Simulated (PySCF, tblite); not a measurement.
Isomers of [C7H7NO]+ (charge +1 and doublet state), one GFN2-xTB conformer each. Single-point energies are computed at B3LYP/pcH-1 (PySCF, gas phase, no added dispersion term), electronic only. GFN2-xTB treats the open shell by occupation alone, and not every SCF solution was tested for stability.

| SMILES | GFN2-xTB relative energy (kJ/mol) |
| --- | --- |
| NC(=O)[C+]1[CH][C@@H]2[C@@H]3[C@H]1[C@H]23 | 192.7 |
| [NH2+]c1ccccc1C=O | 0.0 |
| [H]/[C+]=[C]/C(=O)NCC#CC | 310.7 |

Conformers: `[NH2:1][C:2](=[O:3])[C+:4]1[CH:5][C@@H:6]2[C@@H:7]3[C@H:8]1[C@H:9]23` (charge +1 and doublet state) with H–N1–C2–O3 -2° and -179°, N1–C2–C4–C5 -136°; `[NH2+:1][c:2]1[cH:3][cH:4][cH:5][cH:6][c:7]1[CH:8]=[O:9]` (charge +1 and doublet state) with H–N1–C2–C3 -6° and 180°, C6–C7–C8–O9 179°; `[H]/[C+:1]=[C:2]/[C:3](=[O:4])[NH:5][CH2:6][C:7]#[C:8][CH3:9]` (charge +1 and doublet state) with C2–C3–N5–C6 172°, C3–N5–C6–C7 153°.

Question: What does B3LYP/pcH-1 give for the same structures?

Answer: 
| SMILES | B3LYP/pcH-1 E (Eh) | B3LYP/pcH-1 (kJ/mol) | GFN2-xTB (kJ/mol) | point group |
| --- | --- | --- | --- | --- |
| [NH2+]c1ccccc1C=O | -400.68080 | 0.0 | 0.0 | near Cs |
| NC(=O)[C+]1[CH][C@@H]2[C@@H]3[C@H]1[C@H]23 | -400.56203 | 311.8 | 192.7 | C1 |
| [H]/[C+]=[C]/C(=O)NCC#CC | -400.50911 | 450.8 | 310.7 | C1 |

Both levels put the same isomer lowest; measured from each level's own lowest isomer, the values differ by up to 140.1 kJ/mol ([H]/[C+]=[C]/C(=O)NCC#CC: 310.7 against 450.8). 

Question: What happens when harmonic zero-point energies from GFN2-xTB frequencies are added?

Answer: 
```
                                    SMILES  ZPE (kJ/mol)  electronic (kJ/mol)  with ZPE (kJ/mol)
                         [NH2+]c1ccccc1C=O         314.6                  0.0                0.0
NC(=O)[C+]1[CH][C@@H]2[C@@H]3[C@H]1[C@H]23         314.0                311.8              311.2
                  [H]/[C+]=[C]/C(=O)NCC#CC         297.8                450.8              434.0
```

The zero-point energies span 16.8 kJ/mol. The order is unchanged.

Wall-clock times with 16 atoms in the input: PySCF (3 runs), 73 s to 3.5 min each. They ran on one thread of various Arm Neoverse and Intel Xeon processors. The hosts were shared, so the times are rough.
